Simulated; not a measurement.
A geometry optimisation was started from the structure below. C2H11NSi2, drawn as CC(N)([SiH3])[SiH3].

```xyz
16

C      0.4231     1.2847    -0.7152
Si     1.2505    -1.2823     0.0512
Si    -1.6653    -0.5528    -0.3633
N     -0.0889     0.5464     1.5871
C      0.0024     0.1171     0.1895
H      1.4143     1.6794    -0.4044
H      0.4920     0.9576    -1.7755
H     -0.3156     2.1123    -0.6503
H      2.5735    -0.8020     0.4765
H      1.3247    -1.7421    -1.3438
H      0.8369    -2.3986     0.9147
H     -2.6756     0.5114    -0.2697
H     -1.5743    -1.0167    -1.7559
H     -2.0576    -1.6743     0.5032
H     -0.7767     1.3317     1.6632
H      0.8366     0.9280     1.8926
```
Charge 0, spin multiplicity 1.

Level of theory: PBE/def2-TZVP, restricted.

After 9 energy evaluations the energy has fallen by 2.80 kcal/mol and the intended bonds are there. The end point (Cs): minimum.

Final geometry:
```xyz
16

C      0.4346     1.2797    -0.8050
Si     1.2770    -1.2877     0.0933
Si    -1.7013    -0.5425    -0.3301
N     -0.0889     0.5361     1.5692
C      0.0141     0.1402     0.1476
H      1.4203     1.6855    -0.5198
H      0.5006     0.9479    -1.8528
H     -0.2875     2.1129    -0.7626
H      2.5605    -0.7888     0.6924
H      1.5469    -1.6981    -1.3214
H      0.8069    -2.4726     0.8712
H     -2.7152     0.5312    -0.0575
H     -1.7481    -0.8736    -1.7898
H     -2.0550    -1.7565     0.4644
H     -0.7722     1.2906     1.6882
H      0.8073     0.8954     1.9127
```

Another start of this set ends 56.7 kcal/mol lower at this level (C[SiH2]N[SiH2]C; C1). Bonds are judged by distance (1.2 times the sum of covalent radii, 1.32 for bridging hydrogen, 1.5 where pieces are held stiffly; atoms across a flat four-ring of two O, N, S or halogen bridges, and doubly bridged s-block atoms, are not joined).
